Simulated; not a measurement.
Born–Oppenheimer molecular dynamics of Cl$_{2}$FGaH$_{2}$ (6 atoms, charge 0, multiplicity 1). It starts at the highest image of a converged band, a first-order saddle point between two minima.

Theory: RKS PBE/def2-SVP.

```yaml
ensemble: NVE (velocity Verlet)
time_step: 0.5 fs
steps_asked: 200
starting_velocities_drawn_for: 300 K
seed: 7131
```

Frames 5 fs apart, positions in Å.

Velocities at 35 fs (Å/ps):

```
Ga -0.27 -4.87 -1.96
H 3.29 50.77 44.06
Cl 2.17 1.76 1.71
Cl -1.85 1.92 1.76
F 0.03 5.71 -4.02
H 3.90 49.09 45.52
```

```xyz
6
Properties=species:S:1:pos:R:3 time_fs=35 energy_less_start_eV=-0.502 T=1272
Ga 0.008 -0.351 -0.135
H 0.203 0.943 2.708
Cl 1.905 0.202 -0.927
Cl -1.904 0.155 -0.919
F 0.061 -1.801 0.725
H 0.225 0.215 2.353
6
Properties=species:S:1:pos:R:3 time_fs=40 energy_less_start_eV=-0.442 T=1155
Ga 0.007 -0.373 -0.148
H 0.218 1.168 2.899
Cl 1.916 0.212 -0.919
Cl -1.914 0.166 -0.910
F 0.061 -1.787 0.716
H 0.244 0.483 2.605
6
Properties=species:S:1:pos:R:3 time_fs=45 energy_less_start_eV=-0.531 T=1326
Ga 0.006 -0.386 -0.169
H 0.231 1.429 3.090
Cl 1.927 0.223 -0.910
Cl -1.923 0.178 -0.900
F 0.062 -1.807 0.733
H 0.264 0.701 2.849
6
Properties=species:S:1:pos:R:3 time_fs=50 energy_less_start_eV=-0.597 T=1455
Ga 0.004 -0.395 -0.195
H 0.241 1.693 3.262
Cl 1.936 0.236 -0.900
Cl -1.932 0.192 -0.890
F 0.063 -1.850 0.768
H 0.286 0.906 3.102
6
Properties=species:S:1:pos:R:3 time_fs=55 energy_less_start_eV=-0.563 T=1389
Ga 0.004 -0.403 -0.222
H 0.254 1.897 3.417
Cl 1.943 0.250 -0.889
Cl -1.939 0.206 -0.879
F 0.064 -1.896 0.808
H 0.305 1.165 3.366
6
Properties=species:S:1:pos:R:3 time_fs=60 energy_less_start_eV=-0.496 T=1258
Ga 0.005 -0.416 -0.249
H 0.263 2.150 3.573
Cl 1.947 0.265 -0.878
Cl -1.946 0.221 -0.868
F 0.064 -1.928 0.840
H 0.327 1.369 3.622
6
Properties=species:S:1:pos:R:3 time_fs=65 energy_less_start_eV=-0.455 T=1180
Ga 0.006 -0.435 -0.271
H 0.273 2.373 3.720
Cl 1.949 0.279 -0.866
Cl -1.950 0.237 -0.856
F 0.062 -1.938 0.858
H 0.347 1.601 3.884
6
Properties=species:S:1:pos:R:3 time_fs=70 energy_less_start_eV=-0.484 T=1237
Ga 0.008 -0.461 -0.290
H 0.287 2.556 3.881
Cl 1.948 0.293 -0.854
Cl -1.952 0.252 -0.844
F 0.059 -1.923 0.858
H 0.363 1.871 4.130
6
Properties=species:S:1:pos:R:3 time_fs=75 energy_less_start_eV=-0.571 T=1405
Ga 0.010 -0.491 -0.304
H 0.296 2.790 4.021
Cl 1.944 0.307 -0.842
Cl -1.950 0.266 -0.831
F 0.054 -1.888 0.842
H 0.384 2.090 4.394
6
Properties=species:S:1:pos:R:3 time_fs=80 energy_less_start_eV=-0.601 T=1461
Ga 0.012 -0.524 -0.316
H 0.310 2.976 4.180
Cl 1.937 0.320 -0.829
Cl -1.945 0.280 -0.817
F 0.049 -1.843 0.816
H 0.400 2.356 4.639
6
Properties=species:S:1:pos:R:3 time_fs=85 energy_less_start_eV=-0.489 T=1246
Ga 0.014 -0.553 -0.329
H 0.326 3.153 4.355
Cl 1.926 0.332 -0.816
Cl -1.936 0.291 -0.804
F 0.044 -1.803 0.793
H 0.414 2.629 4.867
6
Properties=species:S:1:pos:R:3 time_fs=90 energy_less_start_eV=-0.415 T=1104
Ga 0.015 -0.575 -0.347
H 0.337 3.361 4.495
Cl 1.913 0.343 -0.804
Cl -1.922 0.301 -0.791
F 0.039 -1.787 0.789
H 0.433 2.873 5.130
```

Of the whole run (100 fs, mean temperature of the second half 1298 K): The conserved energy stayed within 0.14 meV per atom of its start (net change -0.042 meV per atom), so the integration is sound. The kinetic energy rose, since the run started high on the potential surface and went downhill. It ends in pieces (Cl2FGa + H2), so much of that is their flight and rotation, not heat. A run of 0.1 ps of so small a system gives no equilibrium averages. The orbitals stay closed-shell, which can raise the energy where a bond breaks towards radicals; this wasn't checked here.

The run took 4.3 min on 2 threads of Arm Neoverse V1 (shared host), peak memory 0.14 GiB.
